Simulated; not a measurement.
Computed with an electronic-structure code on PBE0-D4/def2-TZVP structures; ΔE is electronic, products minus reactants. CBS: MP2 limit from def2 TZ/QZ plus the TZ coupled-cluster correction, frozen cores. This one scheme is used for every species. DFT in def2-TZVPP. B3LYP here is the variant with VWN-RPA as its local correlation; programs differ in this. One conformer a species, not always the lowest.

`OC1([SiH2]F)BC1` + `N[SiH](O)F` → `O[SiH](F)N[SiH2]F` + `OC1BC1`  (ligand exchange at the Si–C bond)

| level | ΔE (kJ/mol) | difference from CCSD(T)/CBS |
| --- | --- | --- |
| PBE-D4 | -52.3 | 10.9 |
| r2SCAN-D4 | -59.1 | 4.1 |
| PBE0-D4 | -58.8 | 4.4 |
| B3LYP-D4 | -61.4 | 1.8 |
| ωB97X-V | -62.2 | 1.0 |
| ωB97M-V | -62.0 | 1.2 |
| B2PLYP | -64.5 | -1.3 |
| PBE | -53.7 | 9.5 |
| r2SCAN | -59.4 | 3.8 |
| PBE0 | -60.0 | 3.2 |
| B3LYP | -63.8 | -0.6 |
| HF/def2-TZVPP | -79.7 | -16.5 |
| MP2/def2-TZVPP | -63.8 | -0.6 |
| SCS-MP2/def2-TZVPP | -66.3 | -3.1 |
| CCSD/def2-TZVPP | -66.8 | -3.6 |
| CCSD(T)/def2-TZVPP | -64.0 | -0.8 |
| HF/def2-QZVPP | -80.9 | -17.7 |
| MP2/def2-QZVPP | -63.8 | -0.6 |
| SCS-MP2/def2-QZVPP | -66.3 | -3.1 |
| HF/CBS(def2) | -81.1 | -17.9 |
| MP2/CBS(def2) | -63.0 | 0.2 |
| CCSD/CBS(def2) | -66.1 | -2.9 |
| CCSD(T)/CBS | -63.2 | 0 |

Largest T1 diagnostic among the species: 0.013.

In def2-TZVPP, CCSD(T) changes the Hartree–Fock value by +15.7 kJ/mol (the triples alone add +2.8 kJ/mol) and MP2 changes it by +15.9 kJ/mol. From PBE to PBE0 (25 % exact exchange), in def2-TZVPP and without D4, ΔE moves by −6.3 kJ/mol.

CCSD(T)/CBS has its own doubt, a few kJ/mol and more with outer-core shells, so smaller differences from it don't rank the levels.

Wall-clock times of runs on species here (8 to 12 atoms): PBE0-D4/def2-TZVPP single point (4 runs), 2.2 to 4 s each on 2 to 4 threads, plus one NVIDIA H100 GPU for one of the runs; PBE0-D4/def2-TZVP vibrational analysis (2 runs), 80 s to 1.7 min each on 2 threads. They ran on AMD EPYC 7R13 or Arm Neoverse V1. The hosts and some GPUs were shared, and the program was a development build.
